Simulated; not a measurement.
Results of a calculation; reference values are marked as such.
All-electron atom: Md3+ in [Xe] 4f14 5d10 5f14 6p6 (not the ground configuration).

Level of theory: Dirac Kohn-Sham, Wu-Cohen GGA, spin-unpolarised, spherical densities, finite nucleus; Fermi nuclear charge, rms radius 5.89 fm (estimated from 0.836 A^(1/3) + 0.57 fm) (a radial shooting solver on a logarithmic mesh with Libxc functionals).

Energy parts (eV):
part                       energy
total                  -974255.69
kinetic                1262748.68
electron-nucleus      -2577464.67
Hartree                 355946.19
exchange-correlation    -15485.89

Orbitals (lengths in bohr, moments of r in powers of bohr; r(max) is where P^2 peaks):
orbital  occ.  eigenvalue (eV)   <1/r>    r(max)
1s1/2       2        -145783.8   146.4  0.006780
2s1/2       2        -28266.93   37.89   0.04184
2p1/2       2        -27397.46   37.99   0.02891
2p3/2       4        -21238.54   25.42   0.03909
3s1/2       2        -7359.055   13.61    0.1188
3p1/2       2        -6949.769   13.55    0.1092
3p3/2       4        -5496.448   10.21    0.1292
3d3/2       4        -4850.788   10.11   0.09854
3d5/2       6        -4573.711   9.510    0.1037
4s1/2       2        -1990.636   5.838    0.2634
4p1/2       2        -1798.510   5.737    0.2583
4p3/2       4        -1402.258   4.593    0.2959
4d3/2       4        -1098.712   4.421    0.2824
4d5/2       6        -1028.773   4.209    0.2927
4f5/2       6        -628.6205   3.973    0.2437
4f7/2       8        -609.0816   3.893    0.2482
5s1/2       2        -479.6246   2.655    0.5346
5p1/2       2        -399.5211   2.545    0.5446
5p3/2       4        -296.1109   2.103    0.6194
5d3/2       4        -178.9014   1.883    0.6543
5d5/2       6        -163.7096   1.796    0.6777
6p1/2       2         -66.5610  0.9851     1.209
6p3/2       4         -50.1535  0.8023     1.422
5f5/2       6         -35.5182   1.282    0.7988
5f7/2       8         -33.3299   1.243    0.8162

The highest occupied level is 5f7/2 at -33.330 eV. Summed over all electrons, <r^2> = 47.82 bohr^2, which gives a Langevin (diamagnetic) susceptibility term of -37.9 x 10^-6 cm^3/mol. The density falls to 0.001 e/bohr^3 at r = 3.33 bohr.

Cost: the calculation behind this took 0.19 s on one thread of Arm Neoverse V2. The host was shared, so the time is rough.
